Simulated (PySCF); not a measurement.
Stepwise substitution at one centre (In OCH3-N(CH3)2). All species are isolated molecules in the gas phase. One relaxed conformer stands for each flexible species; it need not be the lowest. Strings in code marks are SMILES.

Calculation: B3LYP-D3(BJ)/def2-TZVP // PBE0-D4/def2-SVP (PySCF 2.14.0). All candidates: neutral, multiplicity 1. B3LYP has the VWN-RPA correlation part, as in Gaussian. Excitations are Tamm–Dancoff values on a coarser integration grid. The basis has no diffuse functions, so Rydberg states are missing or too high.

The T1 excitation (TDA) is 3.59 eV. The LUMO is -2.30 eV and the HOMO is -7.40 eV.

**Question.** Name which member has these values.
A) `C[O][In]([N](C)C)[N](C)C`
B) `C[O][In]([O]C)[N](C)C`
C) `C[O][In]([O]C)[O]C`
D) `C[N](C)[In]([N](C)C)[N](C)C`

**Answer.** C, `C[O][In]([O]C)[O]C`. The others give `C[O][In]([N](C)C)[N](C)C`: 2.84 eV, -1.35 eV, -5.61 eV; `C[O][In]([O]C)[N](C)C`: 2.80 eV, -1.80 eV, -6.03 eV; `C[N](C)[In]([N](C)C)[N](C)C`: 3.09 eV, -0.97 eV, -5.44 eV
